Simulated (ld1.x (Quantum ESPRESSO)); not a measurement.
Building the ultrasoft potential for Tc (PBE, scalar-relativistic).

- Element: Tc
- Generator: ld1.x (Quantum ESPRESSO) 7.5
- Type: ultrasoft
- Functional: PBE
- Relativity: scalar-relativistic
- Frozen core: [Ar] 3d10
- Valence charge: 15
- Reference configuration: 4s2 4p6 4d5 5s2 5p0
- Partial waves: 4s (bound): rcut 1.40, rcutus 1.60 bohr; 5s (bound): rcut 1.40, rcutus 1.60 bohr; 4p (bound): rcut 1.85, rcutus 2.25 bohr; 5p (bound, empty): rcut 1.85, rcutus 2.25 bohr; 4d (bound): rcut 1.10, rcutus 1.35 bohr; 4d channel at 2.35 Ry: rcut 1.10, rcutus 1.35 bohr
- Local potential: all-electron potential smoothed inside 1.95 bohr (lloc = -2)
- Core correction: none
- Augmentation charge: PSQ, radius 1.25 bohr

All-electron outer shells of the reference configuration (PBE, scalar-relativistic, ld1.x):

| shell | level (eV) | outermost node (bohr) | outermost maximum (bohr) |
| --- | --- | --- | --- |
| 3p | -415.98 | 0.16 | 0.36 |
| 3d | -249.88 | – | 0.31 |
| 4s | -73.38 | 0.50 | 0.95 |
| 4p | -45.34 | 0.51 | 1.03 |
| 4d | -6.66 | 0.50 | 1.27 |
| 5s | -5.04 | 1.28 | 2.72 |
| 5p | -1.40 | 1.45 | 3.67 |

Q: Does this generation succeed?

A: No. ld1.x (Quantum ESPRESSO) 7.5 stopped with "find_q: problem finding q": no Bessel wave vectors were found that match the logarithmic derivative at the chosen radius.

The run behind this lasted 0.68 s of wall time on one thread (processor not recorded).
